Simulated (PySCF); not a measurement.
Numbering as in the mapped SMILES `[CH3:1][CH:2]([CH3:3])/[CH:4]=[N:5]\[NH:6][SiH3:7]`. Each H is labelled by its parent atom.

PySCF calculation with geometry: GFN2-xTB and NMR shieldings at PBE0/pcSseg-1/GIAO; isolated molecule, relativity neglected, single conformer, equivalent nuclei averaged.

Shifts are taken against calculated references (same method and geometry level): $^{13}$C and $^{1}$H and $^{29}$Si against TMS; $^{15}$N vs NH3.

```tsv
atoms	nucleus	count	Hirshfeld charge	δ (ppm)
C2	$^{13}$C	1	-0.02	24.3
H(C2)	$^{1}$H	1	0.03	?
Si7	$^{29}$Si	1	0.35	-57.6
N6	$^{15}$N	1	-0.18	110.3
H(C4)	$^{1}$H	1	0.04	6.27
C4	$^{13}$C	1	0.00	146.1
H(N6)	$^{1}$H	1	0.11	4.90
C1/C3	$^{13}$C	2	-0.12	?
H(C1)/H(C3)	$^{1}$H	6	0.04	1.02
H(Si7)	$^{1}$H	3	-0.08	4.80
N5	$^{15}$N	1	-0.11	?
```

Complete the table.

Results:


- C1/C3: 21.9 ppm, methyl carbon; saturated and bonded to C and H only
- H(C2): 2.44 ppm, hydrogen on an sp3 CH
- N5: 370.7 ppm, imine nitrogen

Exchangeable OH/NH protons stand at their gas-phase positions; hydrogen bonding in a real sample shifts them, mostly to higher δ. Shifts are as computed. Against solution values, carbons near 30 ppm lie about +3 ppm off and those near 130 ppm about +5 ppm. Of 1211 compounds with measured shifts, 218 miss one by over three times the rms of a fit or turn the order of signals round; such compounds aren't used in these exercises. Experimental scales use liquid or dissolved standards, which lie at an offset from isolated NH3 (liquid NH3: subtract about 20 ppm). Unscaled 15N shifts of sp2 nitrogen come out 20 to 40 ppm too high even then.

The PBE0/pcSseg-1 NMR shielding run behind this (19 atoms in its input) took 33 s on one thread of Arm Neoverse V1, with a peak memory of 0.83 GiB. The host was shared with other jobs.
